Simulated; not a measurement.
Results of a calculation; reference values are marked as such.
Species: Cn. Configuration: [Rn] 5f14 6d10 7s2 (a chosen configuration; the ground configuration is not known). Level of theory: non-relativistic Kohn-Sham, LDA (Slater exchange, Perdew-Wang correlation), spin-polarised, spherical densities, point nucleus; relativity is left out, which matters for an element this heavy (a radial shooting solver on a logarithmic mesh with Libxc functionals).

Normalised radial functions P(r) = r R(r), r in bohr:

r              7s
0.001622   0.0213
0.002233   0.0273
0.003076   0.0339
0.004236   0.0402
0.005833   0.0444
0.008033   0.0435
0.01106    0.0336
0.01523    0.0110
0.02115   -0.0246
0.02912   -0.0598
0.04011   -0.0703
0.05523   -0.0291
0.07606    0.0542
0.1047     0.0991
0.1442     0.0174
0.1986    -0.1187
0.2758    -0.0780
0.3798     0.1340
0.523      0.1474
0.7202    -0.1376
0.9918    -0.2838
1.366     -0.0180
1.881      0.3980
2.59       0.6146
3.596      0.5445
4.952      0.3238
6.819      0.1254
9.391      0.0287

7s: eigenvalue -5.134 eV, 6 radial nodes at r = 0.0170, 0.0623, 0.150, 0.312, 0.628, 1.38 bohr, <r> = 3.36 bohr, 90 % of the charge inside 4.99 bohr.

Cost: the run behind this took 0.25 s on one thread (processor not recorded).
